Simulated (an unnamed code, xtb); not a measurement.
One start, two levels: B2Cl4, start arrangement: two intended bridges, planar ring.

```xyz
6

B     -0.4311    -0.9138    -0.9618
B      0.4311     0.9138     0.9618
Cl    -1.0059    -2.1322    -2.2443
Cl     1.0059     2.1322     2.2443
Cl    -0.0763     1.0633    -0.9760
Cl     0.0763    -1.0633     0.9760
```
Charge 0, spin multiplicity 1.

With GFN2-xTB (xtb 6.7.1) the first stationary point (saddle of order 2, 515i, 426i cm⁻¹; D2h, probably held by the symmetry of the start) lies 24.0 kcal/mol below the start; after following the imaginary mode down by a further 32.5 kcal/mol, the network of the start is kept, and the end is three-dimensional, 6 bonds (2 B with 3 neighbours, 2 Cl with 1 neighbour, 2 Cl with 2 neighbours); point group C2h.

Question: What does B3LYP (VWN5)-D3(BJ)/def2-TZVP, restricted as run in the unnamed code give from the same start?

Answer: A different structure: the first stationary point (saddle of order 2, 458i, 176i cm⁻¹; D2h, probably held by the symmetry of the start) lies 30.5 kcal/mol below the start; after following the imaginary mode down by a further 80.2 kcal/mol, it ends as a complex of BCl3 + BCl (closest contact B1···B2 3.1 Å); point group Cs.
Distances (Å): B1–Cl3 1.742, B1–Cl5 1.752, B1–Cl6 1.752, B2–Cl4 1.716; angles (°): Cl3–B1–Cl5 120.2, Cl3–B1–Cl6 120.2, Cl5–B1–Cl6 119.4; closest contact between the pieces: B1···B2 3.11. B3LYP (VWN5)-D3(BJ): Another start of this set ends 63.6 kcal/mol lower at this level (ClB(Cl)B(Cl)Cl; D2d).
B3LYP (VWN5)-D3(BJ): At the end point: Distances between the pieces and their soft modes are only loosely converged. Bonds are judged by distance (1.2 times the sum of covalent radii, 1.32 for bridging hydrogen, 1.5 where pieces are held stiffly; atoms across a flat four-ring of two O, N, S or halogen bridges, and doubly bridged s-block atoms, are not joined).
